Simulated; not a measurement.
Someone meant to run HF/def2-SVP on FIn, singlet, geometry from GFN2-xTB (such geometries of metal compounds can be far from the true shape) (core potentials on In).

The input:
Input:
```yaml
crystal:
  periodic: [false, false, false]
  atoms:
    - {symbol: In, position_ang: [-0.00000000, -0.00000000, -0.31421463]}
    - {symbol: F, position_ang: [0.00000000, 0.00000000, 1.71072408]}
basis:
  gaussian:
  orbitals: def2-SVP
hamiltonian:
  xc: hf
```

Output, abridged:

```
Error: YAML parse error: error: line 7 column 11: `gaussian:` is empty; name the basis at `orbitals`, or remove the key
 --> <input>:7:11
  |
5 |     - {symbol: F, position_ang: [0.00000000, 0.00000000, 1.71072408]}
6 | basis:
7 |   gaussian:
  |           ^ `gaussian:` is empty; name the basis at `orbitals`, or remove the key
8 |   orbitals: def2-SVP
9 | hamiltonian:
  |
```

### Question
Diagnose this run.

### Answer
The block under gaussian lost its indent. The program stops before any SCF cycle: `Error: YAML parse error: error: line 7 column 11: 'gaussian:' is empty; name the basis at 'orbitals', or remove the key`. Mend: indent orbitals under gaussian.
Input:
```diff
   gaussian:
-  orbitals: def2-SVP
+    orbitals: def2-SVP
 hamiltonian:
```
The mended run converges to -288.61907 Eh.
